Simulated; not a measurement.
Values are calculated unless marked as measured or tabulated.
Problem. Coulomb parameter of the 3d shell of neutral iron in the model configuration [Ar] 3d4.5 4s2 4p1.5, as a second difference U = [E(n + 0.5) + E(n - 0.5) - 2 E(n)] / (0.5)^2 with all orbitals relaxed. "Bare": the charge of the atom changes with n. "Screened": the 4p shell takes up the change at fixed total charge, which measures U(3d,3d) + U(4p,4p) - 2 U(3d,4p). Level of theory: Dirac Kohn-Sham, BLYP, spin-unpolarised, spherical densities, finite nucleus; open shells are shared between the two j in proportion to 2j + 1; Fermi nuclear charge, rms radius 3.7377 fm (a radial shooting solver on a logarithmic mesh with Libxc functionals). Estimate both.

Solution. U(bare) = 13.936 eV, U(screened by 4p) = 6.199 eV, against the Slater integral F0(3d,3d) = 25.234 eV with frozen orbitals. The step up makes a negative ion, whose loosely bound charge lowers the bare value.

Timing: 5 timed runs behind this took 0.09 to 0.1 s of wall time each (median 0.1 s), on one thread (processor not recorded).
